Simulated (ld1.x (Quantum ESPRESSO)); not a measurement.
# Pseudopotential generation for barium (Ba): PAW, LDA (PZ), scalar-relativistic.

The input file (ld1.x (Quantum ESPRESSO) 7.5):

```
&input
   title='Ba', zed=56., rel=1, dft='PZ', iswitch=3,
   config='[Xe] 5d0 6s0 6p0',
   nld=3, rlderiv=4.85, eminld=-5.0, emaxld=5.0, deld=0.02
 /
 &inputp
   pseudotype=3, lpaw=.true., tm=.true., lloc=-1, rcloc=3.70,
   nlcc=.false.,
   which_augfun='BESSEL', rmatch_augfun=2.25,
   file_pseudopw='Ba.UPF', file_wfcaegen='ae.wfc', file_wfcncgen='nc.wfc', file_beta='beta', file_chi='chi', file_wfcusgen='us.wfc'
 /
6
5S  1  0   2.00   0.00  2.05  2.30  0.0
6S  2  0   0.00   0.00  2.05  2.30  0.0
5P  2  1   6.00   0.00  2.45  3.45  0.0
6P  3  1   0.00   0.00  2.45  3.45  0.0
5D  3  2   0.00   0.00  3.85  4.45  0.0
5D  3  2   0.00  -0.15  3.85  4.45  0.0
 &test
   configts(1)='5s2 5p6 5d0 6s0 6p0'
 /
```

Command:

```bash
ld1.x < Ba.in > Ba.out
```

Resulting log (shortened: banner, matrices, multipoles, cross overlaps and the repeated all-electron block are left out):

```
Program LD1 v.7.5
     --------------------------- All-electron run ----------------------------

     Ba
     scalar relativistic calculation

     atomic number is 56.00
     dft =PZ   lsd =0 sic =0 latt =0  beta=0.20 tr2=1.0E-14
     Exchange-correlation= PZ
                           (   1   1   0   0   0   0   0)
     mesh =1251 r(mesh) =  99.44933 a.u. xmin = -7.00 dx = 0.01250
     1 Ry =  13.60569312 eV, c = 137.03599908

     n l     nl                  e(Ry)          e(Ha)          e(eV)
     1 0     1S 1( 2.00)     -2736.6159     -1368.3080    -37233.5568
     2 0     2S 1( 2.00)      -433.4112      -216.7056     -5896.8592
     2 1     2P 1( 6.00)      -388.9429      -194.4714     -5291.8375
     3 0     3S 1( 2.00)       -92.1851       -46.0926     -1254.2423
     3 1     3P 1( 6.00)       -77.9277       -38.9639     -1060.2607
     4 0     4S 1( 2.00)       -18.8063        -9.4031      -255.8724
     4 1     4P 1( 6.00)       -14.2019        -7.1010      -193.2273
     3 2     3D 1(10.00)       -57.1640       -28.5820      -777.7564
     5 0     5S 1( 2.00)        -3.3973        -1.6986       -46.2225
     5 1     5P 1( 6.00)        -2.2839        -1.1419       -31.0734
     4 2     4D 1(10.00)        -7.5151        -3.7576      -102.2482
     5 2     5D 1( 0.00)        -0.9575        -0.4787       -13.0268
     6 0     6S 1( 0.00)        -0.9085        -0.4542       -12.3605
     6 1     6P 1( 0.00)        -0.6522        -0.3261        -8.8737

     final scf error:  4.5E-15 reached in  22 iterations

     Etot =  -16257.469048 Ry,   -8128.734524 Ha, -221194.134827 eV

     Ekin =   17158.894868 Ry,    8579.447434 Ha,  233458.657901 eV
     Encl =  -39300.995945 Ry,  -19650.497972 Ha, -534717.290255 eV
     Eh   =    6266.393107 Ry,    3133.196554 Ha,   85258.621607 eV
     Exc  =    -381.761078 Ry,    -190.880539 Ha,   -5194.124080 eV

     normalization and overlap integrals

     s(1S/1S) =  1.000000  <r> =   0.0256  <r2> =    0.0009  r(max) =   0.0164
     s(2S/2S) =  1.000000  <r> =   0.1098  <r2> =    0.0142  r(max) =   0.0930
     s(2P/2P) =  1.000000  <r> =   0.0962  <r2> =    0.0113  r(max) =   0.0742
     s(3S/3S) =  1.000000  <r> =   0.2924  <r2> =    0.0977  r(max) =   0.2657
     s(3P/3P) =  1.000000  <r> =   0.2903  <r2> =    0.0977  r(max) =   0.2624
     s(4S/4S) =  1.000000  <r> =   0.6742  <r2> =    0.5131  r(max) =   0.6217
     s(4P/4P) =  1.000000  <r> =   0.7159  <r2> =    0.5832  r(max) =   0.6535
     s(3D/3D) =  1.000000  <r> =   0.2667  <r2> =    0.0840  r(max) =   0.2148
     s(5S/5S) =  1.000000  <r> =   1.6284  <r2> =    2.9794  r(max) =   1.4728
     s(5P/5P) =  1.000000  <r> =   1.8928  <r2> =    4.0511  r(max) =   1.6689
     s(4D/4D) =  1.000000  <r> =   0.8008  <r2> =    0.7453  r(max) =   0.6957
     s(5D/5D) =  1.000000  <r> =   2.7788  <r2> =    8.8731  r(max) =   2.3098
     s(6S/6S) =  1.000000  <r> =   3.8604  <r2> =   16.6359  r(max) =   3.5330
     s(6P/6P) =  1.000000  <r> =   4.6626  <r2> =   24.3692  r(max) =   4.2616

     ------------------------ End of All-electron run ------------------------

     --------------------- Generating PAW atomic setup --------------------

      Generating local potential from pseudized AE potential:
      Matching radius rcloc =   3.7000

      Local pseudo, rcloc= 3.668 Estimated cut-off energy=     4.65 Ry

      Computing core charge for PAW:

       r > 1.19 : true rho core
       r < 1.19 : rho core = a sin(br)/r    a=  12.81  b=   2.28

      Integrated core pseudo-charge :   8.49
      Wfc-us  5S rcutus= 2.281  Estimated cut-off energy=    10.22 Ry
      Wfc-us  6S rcutus= 2.281  Estimated cut-off energy=    19.78 Ry
      Wfc-us  5P rcutus= 3.489  Estimated cut-off energy=     7.27 Ry
      Wfc-us  6P rcutus= 3.489  Estimated cut-off energy=    13.78 Ry
      Wfc-us  5D rcutus= 4.480  Estimated cut-off energy=     6.06 Ry
      Wfc-us  5D rcutus= 4.480  Estimated cut-off energy=     5.11 Ry

     Required augmentation: BESSEL   radius:    2.250000
     Suggested rho cutoff for augmentation:  19.56 Ry

     Estimated PAW energy = -422.276632 Ryd

     ------------------- End of pseudopotential generation -------------------

     Computing logarithmic derivative in   4.85941
     Computing logarithmic derivative in   4.85941
     Computing the partial wave expansion
     R is outside the sphere for l=    0 j= 0.00
     R is outside the sphere for l=    0 j= 0.00
     R is outside the sphere for l=    1 j= 0.00
     R is outside the sphere for l=    1 j= 0.00
     R is outside the sphere for l=    2 j= 0.00
     R is outside the sphere for l=    2 j= 0.00

     ---------------------- Testing the pseudopotential ----------------------

     Ba
     scalar relativistic calculation

     atomic number is 56.00   valence charge is 10.00
     dft = SLA  PZ   NOGX NOGC   lsd =0 sic =0 latt =0  beta=0.20 tr2=1.0E-14
     mesh =1251 r(mesh) =  99.44933 xmin = -7.00 dx = 0.01250

     n l     nl             e AE (Ry)        e PS (Ry)    De AE-PS (Ry)
     1 0     5S   1( 2.00)       -3.39729       -3.39729       -0.00000
     2 1     5P   1( 6.00)       -2.28386       -2.28386       -0.00000
     3 2     5D   1( 0.00)       -0.95745       -0.95745       -0.00000
     2 0     6S   1( 0.00)       -0.90848       -0.90848        0.00000
     3 1     6P   1( 0.00)       -0.65221       -0.65221       -0.00000

     eps = 2.8E-15  iter =  3

     Etot =  -16257.469048 Ry,   -8128.734524 Ha, -221194.134827 eV
     Etotps =  -422.276629 Ry,    -211.138315 Ha,   -5745.366227 eV

     Ekin =      89.514841 Ry,      44.757421 Ha,    1217.911463 eV
     Encl =    -161.568859 Ry,     -80.784430 Ha,   -2198.256318 eV
     Ehrt =      31.538468 Ry,      15.769234 Ha,     429.102719 eV
     Ecxc =    -381.761079 Ry,    -190.880540 Ha,   -5194.124091 eV

     ---------------------- End of pseudopotential test ----------------------
```

Generation and configuration tests took about 1.9 s on one core of a shared server CPU.

Transferability test of the new file with ld1.x, input:

```
&input
   title='Ba', zed=56., rel=1, dft='PZ', iswitch=2,
   config='[Xe] 5d0 6s0 6p0'
 /
 &test
   file_pseudo='Ba.UPF', nconf=10,
   configts(1)='5s2 5p6 5d0 6s0 6p0',
   configts(2)='5s2 5p6 5d0 6s2 6p0',
   configts(3)='5s2 5p6 5d0 6s1 6p0',
   configts(4)='5s2 5p6 5d0 6s1.5 6p0',
   configts(5)='5s2 5p6 5d1 6s1 6p0',
   configts(6)='5s2 5p6 5d0 6s1 6p1',
   configts(7)='5s2 5p5 5d0 6s2 6p0',
   configts(8)='5s2 5p6 5d0 6s0 6p2',
   configts(9)='5s2 5p6 5d0 6s1 6p0', lsdts(9)=1,
   configts(10)='5s2 5p6 5d0 6s1.5 6p0', lsdts(10)=1
 /
```

```bash
ld1.x < Ba.test.in > Ba.test.out
```

Pseudopotential blocks of its output, shortened (energy terms left out; the distinct warnings before each block abridged to one line each):

```
     ---------------------- Testing the pseudopotential ----------------------

     n l     nl             e AE (Ry)        e PS (Ry)    De AE-PS (Ry)
     1 0     5S   1( 2.00)       -3.39729       -3.39729       -0.00000
     2 1     5P   1( 6.00)       -2.28386       -2.28386       -0.00000
     3 2     5D   1( 0.00)       -0.95745       -0.95745       -0.00000
     2 0     6S   1( 0.00)       -0.90848       -0.90848        0.00000
     3 1     6P   1( 0.00)       -0.65221       -0.65221       -0.00000

     eps = 2.8E-15  iter =  3

     Etot =  -16257.469048 Ry,   -8128.734524 Ha, -221194.134827 eV
     Etotps =  -422.276629 Ry,    -211.138315 Ha,   -5745.366227 eV

     ---------------------- End of pseudopotential test ----------------------

          Warning: n=1, l=0 expected 0 nodes, found 1
     ---------------------- Testing the pseudopotential ----------------------

     n l     nl             e AE (Ry)        e PS (Ry)    De AE-PS (Ry)
     1 0     5S   1( 2.00)       -2.48421       -2.48421       -0.00000
     2 1     5P   1( 6.00)       -1.38199       -1.38189       -0.00010
     3 2     5D   1( 0.00)       -0.15712       -0.15696       -0.00015
     2 0     6S   1( 2.00)       -0.24631       -0.24620       -0.00011
     3 1     6P   1( 0.00)       -0.09414       -0.09398       -0.00017

     eps = 2.1E-15  iter =  9

     Etot =  -16258.623962 Ry,   -8129.311981 Ha, -221209.848224 eV
     Etotps =  -423.431523 Ry,    -211.715761 Ha,   -5761.079359 eV
     dEtot_ae =      -1.154913 Ry
     dEtot_ps =      -1.154894 Ry,   Delta E=      -0.000020 Ry

     ---------------------- End of pseudopotential test ----------------------

          ---------------------- Testing the pseudopotential ----------------------

     n l     nl             e AE (Ry)        e PS (Ry)    De AE-PS (Ry)
     1 0     5S   1( 2.00)       -2.90622       -2.90626        0.00004
     2 1     5P   1( 6.00)       -1.80023       -1.80020       -0.00003
     3 2     5D   1( 0.00)       -0.53371       -0.53358       -0.00013
     2 0     6S   1( 1.00)       -0.57513       -0.57505       -0.00008
     3 1     6P   1( 0.00)       -0.37643       -0.37627       -0.00016

     eps = 2.1E-15  iter =  7

     Etot =  -16258.216570 Ry,   -8129.108285 Ha, -221204.305376 eV
     Etotps =  -423.024201 Ry,    -211.512101 Ha,   -5755.537466 eV
     dEtot_ae =      -0.747522 Ry
     dEtot_ps =      -0.747572 Ry,   Delta E=       0.000051 Ry

     ---------------------- End of pseudopotential test ----------------------

          ---------------------- Testing the pseudopotential ----------------------

     n l     nl             e AE (Ry)        e PS (Ry)    De AE-PS (Ry)
     1 0     5S   1( 2.00)       -2.68532       -2.68533        0.00001
     2 1     5P   1( 6.00)       -1.58160       -1.58152       -0.00008
     3 2     5D   1( 0.00)       -0.33736       -0.33719       -0.00017
     2 0     6S   1( 1.50)       -0.40577       -0.40567       -0.00011
     3 1     6P   1( 0.00)       -0.22997       -0.22978       -0.00019

     eps = 3.0E-15  iter =  7

     Etot =  -16258.461450 Ry,   -8129.230725 Ha, -221207.637135 eV
     Etotps =  -423.269057 Ry,    -211.634529 Ha,   -5758.868899 eV
     dEtot_ae =      -0.992401 Ry
     dEtot_ps =      -0.992428 Ry,   Delta E=       0.000027 Ry

     ---------------------- End of pseudopotential test ----------------------

          ---------------------- Testing the pseudopotential ----------------------

     n l     nl             e AE (Ry)        e PS (Ry)    De AE-PS (Ry)
     1 0     5S   1( 2.00)       -2.39306       -2.39365        0.00059
     2 1     5P   1( 6.00)       -1.29748       -1.29785        0.00037
     3 2     5D   1( 1.00)       -0.10825       -0.10845        0.00020
     2 0     6S   1( 1.00)       -0.21610       -0.21604       -0.00007
     3 1     6P   1( 0.00)       -0.07848       -0.07841       -0.00007

     eps = 5.5E-16  iter = 15

     Etot =  -16258.524760 Ry,   -8129.262380 Ha, -221208.498522 eV
     Etotps =  -423.332325 Ry,    -211.666162 Ha,   -5759.729700 eV
     dEtot_ae =      -1.055712 Ry
     dEtot_ps =      -1.055696 Ry,   Delta E=      -0.000016 Ry

     ---------------------- End of pseudopotential test ----------------------

          ---------------------- Testing the pseudopotential ----------------------

     n l     nl             e AE (Ry)        e PS (Ry)    De AE-PS (Ry)
     1 0     5S   1( 2.00)       -2.56927       -2.56907       -0.00020
     2 1     5P   1( 6.00)       -1.46476       -1.46460       -0.00015
     3 2     5D   1( 0.00)       -0.21902       -0.21895       -0.00007
     2 0     6S   1( 1.00)       -0.29135       -0.29126       -0.00008
     3 1     6P   1( 1.00)       -0.13089       -0.13079       -0.00010

     eps = 3.9E-16  iter = 10

     Etot =  -16258.467914 Ry,   -8129.233957 Ha, -221207.725084 eV
     Etotps =  -423.275445 Ry,    -211.637723 Ha,   -5758.955816 eV
     dEtot_ae =      -0.998866 Ry
     dEtot_ps =      -0.998816 Ry,   Delta E=      -0.000049 Ry

     ---------------------- End of pseudopotential test ----------------------
```

The test run then stopped with an error in new_paw_hamiltonian: “negative rho”.
